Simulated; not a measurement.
Consider the ligand exchange at the Si–N bond: `CB(C)N[SiH3]` + `C[SeH]` → `C[Se][SiH3]` + `CB(C)N`.

Computed with an electronic-structure code on PBE0-D4/def2-TZVP structures; ΔE is electronic, products minus reactants. CBS: MP2 limit from def2 TZ/QZ plus the TZ coupled-cluster correction, frozen cores. For Se outer-core shells are correlated without core-valence functions, which leaves a few kJ/mol of doubt a bond. Scalar relativity is left out up to krypton. Each species was taken in one conformer, which may not be the lowest.

`CB(C)N[SiH3]`:

```xyz
15

C     0.359    1.172    1.748
B     0.148    0.407    0.387
C     0.621    1.063   -0.968
N    -0.458   -0.871    0.380
Si   -0.794   -1.878   -0.998
H     1.389    1.530    1.847
H     0.119    0.584    2.638
H    -0.267    2.072    1.769
H     0.328    2.116   -1.022
H     0.264    0.572   -1.878
H     1.717    1.056   -1.009
H    -0.722   -1.250    1.278
H    -1.419   -3.125   -0.485
H    -1.730   -1.222   -1.947
H     0.445   -2.226   -1.741
```

`C[SeH]`:

Cartesian coordinates in Å:
```
C 0.392 0.379 -0.031
Se -0.433 -1.260 0.625
H 0.564 0.317 -1.103
H 1.348 0.460 0.483
H -0.223 1.242 0.215
H -1.649 -1.137 -0.189
```

`C[Se][SiH3]`:

```xyz
9

C     1.112    0.754    0.875
Se    1.171   -0.719   -0.414
Si   -1.049   -0.758   -0.867
H     0.745    1.659    0.396
H     2.136    0.908    1.211
H     0.487    0.487    1.724
H    -1.256   -1.837   -1.863
H    -1.505    0.544   -1.423
H    -1.841   -1.039    0.361
```

`CB(C)N`:

Z-matrix (Å, degrees):
```
C
B 1 1.578
H 1 1.094 2 114.2
H 1 1.095 2 110.6 3 121.7
H 1 1.095 2 110.6 3 -121.7
C 2 1.578 1 120.8 3 -180.0
N 2 1.398 1 119.6 3 0.0
H 6 1.095 2 110.6 1 -58.6
H 6 1.095 2 110.6 1 58.0
H 6 1.094 2 114.2 1 179.7
H 7 1.006 2 123.1 1 -180.0
H 7 1.006 2 123.1 1 0.1
```

```
       species  CCSD(T)/CBS(def2) energy (Eh)
`CB(C)N[SiH3]`                     -450.78486
      `C[SeH]`                    -2441.15625
 `C[Se][SiH3]`                    -2731.45956
      `CB(C)N`                     -160.48988
```

**Question.** Work out ΔE.

**Answer.** ΔE = (-2731.45956) + (-160.48988) − (-450.78486) − (-2441.15625) = -0.00833 Eh = -21.9 kJ/mol.

Largest T1 diagnostic among the species: 0.011.

From BLYP to BHLYP (50 % exact exchange), in def2-TZVPP and without D4, ΔE moves by +6.1 kJ/mol. In def2-TZVPP, CCSD(T) changes the Hartree–Fock value by −3.6 kJ/mol (the triples alone add −1.1 kJ/mol) and MP2 changes it by −6.5 kJ/mol. Leaving LDA and LC-ωPBE aside and taking each functional with its dispersion term where it has one, the values, not all of them listed here, spread over 14.6 kJ/mol, from PBE-D4 to CAM-B3LYP-D4. LDA lies +6.2 kJ/mol from PBE without D4.

Wall times of runs on species here (6 to 15 atoms): PBE0-D4/def2-TZVPP single point (4 runs), 1.5 to 7 s each on 2 to 4 threads; PBE-D4/def2-TZVPP single point (4 runs), 1.6 to 5.5 s each on 2 to 4 threads; LC-wPBE/def2-TZVPP single point, 4.9 s on 4 threads; B3LYP-D4/def2-TZVPP single point (4 runs), 2 to 10 s each on 2 to 4 threads; CCSD(T)/def2-TZVPP single point (4 runs), 17 s to 10 min each on 2 to 4 threads; PBE0-D4/def2-TZVP vibrational analysis (4 runs), 43 s to 4.8 min each on 2 to 4 threads. The processor wasn't recorded. The program was a development build.
